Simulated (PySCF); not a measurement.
Someone meant to run B3LYP/def2-SVP, IEF-PCM(water) (PySCF) on H$_{3}$InO$_{2}$ (SMILES [OH][InH][OH]), singlet, geometry from GFN2-xTB (such geometries of metal compounds can be far from the true shape) (core potentials on In).

PySCF was given this input:
```python
from pyscf import gto, scf, dft, solvent

mol = gto.M(
    atom='''
In   -0.209173   -0.152981   -0.125160
H    -1.406263   -1.105774   -0.809616
O     0.140538    1.691294   -0.570121
H     0.877304    1.972784   -0.023284
O     1.074052   -0.668322    1.241416
H     1.061721   -1.554735    1.595385
''',
    basis='def2-svp',
    ecp={'In': 'def2-svp'},
    charge=0,
    spin=0,
    verbose=4,
)

mf = dft.RKS(mol)
mf.xc = 'b3lyp'
mf.PCM()
mf.kernel()
```

What the program printed (banner, timings and long lists left out):

```
PySCF version 2.14.0

[INPUT] verbose = 4
[INPUT] num. atoms = 6
[INPUT] num. electrons = 40
[INPUT] charge = 0
[INPUT] spin (= nelec alpha-beta = 2S) = 0
[INPUT] symmetry False subgroup None
[INPUT] Mole.unit = angstrom
[INPUT] Symbol           X                Y                Z      unit          X                Y                Z       unit  Magmom
[INPUT]  1 In    -0.209173000000  -0.152981000000  -0.125160000000 AA   -0.395279682654  -0.289092192262  -0.236518121751 Bohr   0.0
[INPUT]  2 H     -1.406263000000  -1.105774000000  -0.809616000000 AA   -2.657451929109  -2.089610015665  -1.529952506066 Bohr   0.0
[INPUT]  3 O      0.140538000000   1.691294000000  -0.570121000000 AA    0.265578330094   3.196082456120  -1.077372547863 Bohr   0.0
[INPUT]  4 H      0.877304000000   1.972784000000  -0.023284000000 AA    1.657864287985   3.728021462924  -0.044000383084 Bohr   0.0
[INPUT]  5 O      1.074052000000  -0.668322000000   1.241416000000 AA    2.029664123541  -1.262945543022   2.345936246653 Bohr   0.0
[INPUT]  6 H      1.061721000000  -1.554735000000   1.595385000000 AA    2.006361910699  -2.938023346276   3.014840713239 Bohr   0.0

nuclear repulsion = 132.691464309291
number of shells = 31
number of NR pGTOs = 130
number of NR cGTOs = 69
basis = def2-svp
ecp = {'In': 'def2-svp'}

******** <class 'pyscf.dft.rks.RKS'> ********
method = RKS
initial guess = minao
damping factor = 0
level_shift factor = 0
DIIS = <class 'pyscf.scf.diis.CDIIS'>
diis_start_cycle = 1
diis_space = 8
diis_damp = 0
SCF conv_tol = 1e-09
SCF conv_tol_grad = None
SCF max_cycles = 50
direct_scf = True
direct_scf_tol = 1e-13
XC library pyscf.dft.libxc version 7.1.2
    S. Lehtola, C. Steigemann, M. J. T. Oliveira, and M. A. L. Marques,  SoftwareX 7, 1–5 (2018)
XC functionals = b3lyp
    P. J. Stephens, F. J. Devlin, C. F. Chabalowski, and M. J. Frisch,  J. Phys. Chem. 98, 11623 (1994)
radial grids:
    Treutler-Ahlrichs [JCP 102, 346 (1995); DOI:10.1063/1.469408] (M4) radial grids

becke partition: Becke, JCP 88, 2547 (1988); DOI:10.1063/1.454033
pruning grids: <function nwchem_prune>
grids dens level: 3
symmetrized grids: False
atomic radii adjust function: <function treutler_atomic_radii_adjust>
small_rho_cutoff = 0
Set gradient conv threshold to 3.16228e-05
Initial guess from minao.
tot grids = 79464
init E= -321.301235595255
  HOMO = -0.78691325593183  LUMO = -0.57390540895436  gap/eV = 5.79624
cycle= 1 E= -341.618224768069  delta_E= -20.3  |g|= 1.88  |ddm|= 12.2
  HOMO = -0.0639532959381275  LUMO = 0.064219401438086  gap/eV = 3.48776
cycle= 2 E= -341.374097396186  delta_E= 0.244  |g|= 2.22  |ddm|= 4.93
  HOMO = -0.31811238795957  LUMO = -0.0398568343647917  gap/eV = 7.57172
cycle= 3 E= -342.2686292053  delta_E= -0.895  |g|= 0.546  |ddm|= 2.45
  HOMO = -0.275407538683142  LUMO = -0.039771328817178  gap/eV = 6.41199
cycle= 4 E= -342.324370712813  delta_E= -0.0557  |g|= 0.17  |ddm|= 0.546
  HOMO = -0.281232854312413  LUMO = -0.0372339363790065  gap/eV = 6.63955
cycle= 5 E= -342.329912729284  delta_E= -0.00554  |g|= 0.0156  |ddm|= 0.161
  HOMO = -0.283103190325175  LUMO = -0.0371358508951949  gap/eV = 6.69311
cycle= 6 E= -342.329938456432  delta_E= -2.57e-05  |g|= 0.0132  |ddm|= 0.0214
  HOMO = -0.283399275346375  LUMO = -0.0371676937356256  gap/eV = 6.70030
cycle= 7 E= -342.329972652112  delta_E= -3.42e-05  |g|= 0.00152  |ddm|= 0.0105
  HOMO = -0.283445785542744  LUMO = -0.0372316423137213  gap/eV = 6.69983
cycle= 8 E= -342.329973231129  delta_E= -5.79e-07  |g|= 8.93e-05  |ddm|= 0.00165
  HOMO = -0.28345054983824  LUMO = -0.0372339419420309  gap/eV = 6.69990
cycle= 9 E= -342.329973234177  delta_E= -3.05e-09  |g|= 2.83e-05  |ddm|= 0.000198
  HOMO = -0.283447133838232  LUMO = -0.0372331638255852  gap/eV = 6.69982
cycle= 10 E= -342.329973234487  delta_E= -3.1e-10  |g|= 3.71e-06  |ddm|= 4.47e-05
  HOMO = -0.283446525192392  LUMO = -0.0372331901944821  gap/eV = 6.69981
Extra cycle  E= -342.329973234485  delta_E= 2.1e-12  |g|= 5.5e-06  |ddm|= 7.6e-06
converged SCF energy = -342.329973234485
```

Q: Why isn't this the intended calculation, and what should change?

A: mf.PCM() returns a new object, which wasn't kept. The run ends without an error, but with the wrong result: -342.32997 Eh against -342.34465 Eh for the correct input (9.21 kcal/mol). Mend: mf = mf.PCM().
```diff
 mf.xc = 'b3lyp'
-mf.PCM()
+mf = mf.PCM()
+mf.with_solvent.method = 'IEF-PCM'
+mf.with_solvent.eps = 78.3553
 mf.kernel()
```
